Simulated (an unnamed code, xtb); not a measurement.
One start, two levels: Si(Me)Cl3 (intended: SMILES C[Si](Cl)(Cl)Cl), torsions set: H6-C1-Si2-Cl3 = 90 deg.

```xyz
8

C      0.2502    -0.7735     0.6807
Si    -0.1955     0.6106    -0.5392
Cl    -0.5133    -0.1616    -2.3815
Cl    -1.8773     1.5498     0.0788
Cl     1.3075     1.9605    -0.6433
H      1.3244    -0.9432     0.7175
H     -0.0765    -0.5309     1.6879
H     -0.2195    -1.7115     0.3991
```
Charge 0, spin multiplicity 1.

With GFN2-xTB (xtb 6.7.1) the first stationary point (minimum) lies 0.31 kcal/mol below the start; the intended bonds are there; point group C3v.

What does PBE0/def2-TZVP, restricted as run in the unnamed code give from the same start?

The same connectivity: the first stationary point (minimum) lies 1.78 kcal/mol below the start; the intended bonds are there; point group C3v.
Bond lengths (Å): C1–Si2 1.842, C1–H6 1.092, C1–H7 1.092, C1–H8 1.092, Si2–Cl3 2.040, Si2–Cl4 2.040, Si2–Cl5 2.040; angles (°): Si2–C1–H6 110.0, Si2–C1–H7 110.0, Si2–C1–H8 110.0, H6–C1–H7 108.9, H6–C1–H8 108.9, H7–C1–H8 108.9, C1–Si2–Cl3 110.7, C1–Si2–Cl4 110.7, C1–Si2–Cl5 110.7, Cl3–Si2–Cl4 108.2, Cl3–Si2–Cl5 108.3, Cl4–Si2–Cl5 108.3.  Bonds are judged by distance (1.2 times the sum of covalent radii, 1.32 for bridging hydrogen, 1.5 where pieces are held stiffly; atoms across a flat four-ring of two O, N, S or halogen bridges, and doubly bridged s-block atoms, are not joined).
